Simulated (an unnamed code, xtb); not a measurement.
One start relaxed at several levels (xtb for GFN2-xTB, else the unnamed code in def2-TZVP with def2 ECPs; the unnamed code runs restricted): MoF6 (intended: SMILES [F][Mo]([F])([F])([F])([F])[F]), every atom displaced at random, sigma 0.10 A.

```xyz
7

Mo     0.0030    -0.0912     0.1002
F     -0.0780    -0.1295    -1.8686
F      0.0930     0.0343     1.8567
F     -0.9757    -1.4633     0.0302
F      1.3775    -1.0241    -0.0198
F     -1.3644     1.2072     0.0288
F      0.9446     1.4663    -0.1275
```
Charge 0, spin multiplicity 1.

Bonds are judged by distance (1.2 times the sum of covalent radii, 1.32 for bridging hydrogen, 1.5 where pieces are held stiffly; atoms across a flat four-ring of two O, N, S or halogen bridges, and doubly bridged s-block atoms, are not joined).

```csv
level,first stationary point,lowering from it (kcal/mol),final structure,point group,F–Mo bonds (Å),lowest mode (cm⁻¹),"rough cost (core-s, shared machine)"
GFN2-xTB,minimum,0.0,same bonds,Oh,1.737,184,-
PBE0-D3(BJ),minimum,0.0,same bonds,Oh,?,?,400
```

Estimate the withheld PBE0-D3(BJ) entries.


- PBE0-D3(BJ), F–Mo bonds (Å): 1.817
- PBE0-D3(BJ), lowest mode (cm⁻¹): 120
